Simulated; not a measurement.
Reactions of CH₄BNO, SMILES `BN=CO`.

Gas-phase electronic energies from the program, PBE0-D4/def2-TZVP geometries. CBS: MP2 limit from def2 TZ/QZ plus the TZ coupled-cluster correction, frozen cores. This one scheme is used for every species. Double bonds are as drawn, so ΔE can hold a change between cis and trans. DFT in def2-TZVPP. For Ga outer-core shells are correlated without core-valence functions, which leaves a few kJ/mol of doubt a bond. Scalar relativity is left out up to krypton. One conformer a species, not always the lowest. Close contacts that the SMILES don't draw, and that count in the energies: H···Al 1.99 Å in `B[NH][AlH][Cl]`; O···B 1.68 Å in `BCO`.

```tsv
reaction	B2PLYP (kcal/mol)
`BN=CO` + `[NH2][AlH][Cl]` → `B[NH][AlH][Cl]` + `N=CO`	-1.4
`BN=CO` + CH₃OH → `BCO` + `N=CO`	26.7
`BN=CO` + `BS` → `BSB` + `N=CO`	10.9
`BN=CO` + `CSC` → `BSC` + `C/N=C/O`	5.5
`BN=CO` + `N[Si@H](F)C[Si@@H](N)F` → `O/C=N/BF` + `N[SiH2]C[SiH](N)F`	7.2
`BN=CO` + H–F → `BF` + `N=CO`	-9.2
`BN=CO` + `CF` → `BF` + `C/N=C/O`	-14.8
`BN=CO` + `[NH2][GaH2]` → `B[NH][GaH2]` + `N=CO`	-5.6
`BN=CO` + `[SiH3]S` → `BS[SiH3]` + `N=CO`	4.6
```

(1) Give the CCSD(T)/CBS values in the same order. (Best estimate.)

Largest T1 diagnostic: 0.015, for `BN=CO`.

Results:

(1) The program gave: -4.2, 24.5, 8.5, 4.5, 8.0, -8.5, -16.3, -6.8, 2.4 kcal/mol.

Wall-clock times of runs on species here (2 to 15 atoms): PBE0-D4/def2-TZVPP single point (21 runs), 0.15 to 37 s each on 2 to 4 threads, plus one NVIDIA H100 GPU for 2 of the runs; PBE0-D4/def2-TZVP vibrational analysis (19 runs), 1.2 s to 2 min each on 2 to 4 threads. They ran on various AMD EPYC, Arm Neoverse and Intel Xeon processors (where recorded). Some hosts and some GPUs were shared with other jobs. The program was a development build.
